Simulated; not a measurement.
Input (PBE0/def2-TZVPD):

Input:
```yaml
crystal:
  periodic: [false, false, false]
  atoms:
    - {symbol: N, position_ang: [-1.11030711, 0.16665959, -0.15104767]}
    - {symbol: C, position_ang: [0.45712151, 0.32590879, -0.04544197]}
    - {symbol: O, position_ang: [1.08125206, -0.60514346, 0.26790685]}
    - {symbol: H, position_ang: [-1.35273715, -0.80107113, 0.08990419]}
    - {symbol: H, position_ang: [-1.59255276, 0.80418571, 0.49305279]}
    - {symbol: H, position_ang: [0.76560723, 1.34681413, -0.29461894]}
    - {symbol: H, position_ang: [-1.44091304, 0.36914904, -1.10160728]}
basis:
  gaussian:
    orbitals: def2-TZVPD
hamiltonian:
  xc: {name: PBE0}
total_charge: 2
magnetization: {spin_polarized: true, initial_magnetization: 1}
```

End of the output:

```
integrals: 0.04 GiB planned
741 factors; their error is unknown
mean field: 0.60 GiB planned
mean field evaluation 1: about -4593.3153 eV, gradient 7.0e1 eV
mean field evaluation 2: about -4573.1290 eV, gradient 9.7e1 eV
mean field evaluation 4: about -4609.6294 eV, gradient 1.0e1 eV
mean field evaluation 8: about -4610.0350 eV, gradient 2.3e-1 eV
mean field evaluation 16: about -4610.0336 eV, gradient 4.1e-4 eV
mean field -4610.03359520 eV, -169.4156098307 hartree, gradient 5.2e-5 eV, S^2 0.761450; 0 other end points of the search recorded, 0 dependent functions left out
reference -4610.03361509 eV, -169.4156105617 hartree; 12, 11 occupied and 138, 139 virtual orbitals, 741 factors
Total energy: -4610.03361509 eV, -169.4156105617 hartree
```

This state (charge 2, doublet) is run at the relaxed geometry of the species with charge 1 and multiplicity 1.
